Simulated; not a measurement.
The tin ion Sn48+, configuration [He].

Method: scalar-relativistic Kohn-Sham, PBE, spin-polarised, spherical densities, finite nucleus; Fermi nuclear charge, rms radius 4.6519 fm; computed with a radial shooting solver on a logarithmic mesh with Libxc functionals.

Energy parts (Ry):
part                        energy
total                  -5111.69674
kinetic                 5485.91159
electron-nucleus      -10663.84000
Hartree                  130.62097
exchange-correlation     -64.38929

Orbitals (lengths in bohr, moments of r in powers of bohr; r(90%) holds 90 % of the orbital's charge):
| orbital | occ. | eigenvalue (Ry) | r(90%) |
|---|---|---|---|
| 1s | 2 | -2499.328 | 0.0518 |

The highest occupied level is 1s at -34005 eV. Summed over all electrons, <r^2> = 0.002253 bohr^2, which gives a Langevin (diamagnetic) susceptibility term of -0.00178 x 10^-6 cm^3/mol. The density falls to 0.001 e/bohr^3 at r = 0.18 bohr. The electron density at the nucleus is 1.738e+05 e/bohr^3 (large components only). For comparison, the ionisation energy in NIST's Atomic Spectra Database is 34257.1 eV (theoretical). In exact Kohn-Sham theory the highest level is minus the ionisation energy, but local and semilocal functionals leave it too shallow, through self-interaction and a potential that decays too fast; potentials with the right tail come closer.

Run time: the calculation behind this took 0.03 s on one thread (processor not recorded).
